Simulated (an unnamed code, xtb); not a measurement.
One start, two levels: C4H7Cl (intended: SMILES CC/C=C\Cl), torsions set: C1-C2-C3-C4 = 60 deg, H6-C1-C2-C3 = 120 deg.

```xyz
12

C      0.2331     0.6368     1.2564
C     -0.6429     0.6675     0.0071
C      0.0150    -0.0527    -1.1403
C      0.3562    -1.3496    -1.1046
Cl     0.0922    -2.3757     0.3029
H      0.4926     1.6658     1.5817
H      1.1683     0.0713     1.0558
H     -0.3150     0.1346     2.0810
H     -1.6037     0.1605     0.2404
H     -0.8773     1.7169    -0.2734
H      0.2465     0.5176    -2.0353
H      0.8352    -1.7931    -1.9716
```
Charge 0, spin multiplicity 1.

With GFN2-xTB as run in xtb 6.7.1 the first stationary point (minimum) lies 6.44 kcal/mol below the start; the intended bonds are there; point group C1.

**Question.** What does PBE0-D3(BJ)/def2-TZVP, restricted in the unnamed code give from the same start?

**Answer.** The same connectivity: the first stationary point (minimum) lies 7.66 kcal/mol below the start; the intended bonds are there; point group C1.
Bond lengths (Å): C1–C2 1.525, C1–H6 1.093, C1–H7 1.092, C1–H8 1.092, C2–C3 1.488, C2–H9 1.092, C2–H10 1.096, C3–C4 1.324, C3–H11 1.088, C4–Cl5 1.726, C4–H12 1.081; angles (°): C2–C1–H6 111.3, C2–C1–H7 110.8, C2–C1–H8 110.9, H6–C1–H7 107.8, H6–C1–H8 107.9, H7–C1–H8 108.2, C1–C2–C3 112.1, C1–C2–H9 110.2, C1–C2–H10 109.2, C3–C2–H9 109.8, C3–C2–H10 108.7, H9–C2–H10 106.8, C2–C3–C4 127.6, C2–C3–H11 116.9 (the first ones only).  Bonds are judged by distance (1.2 times the sum of covalent radii, 1.32 for bridging hydrogen, 1.5 where pieces are held stiffly; atoms across a flat four-ring of two O, N, S or halogen bridges, and doubly bridged s-block atoms, are not joined).
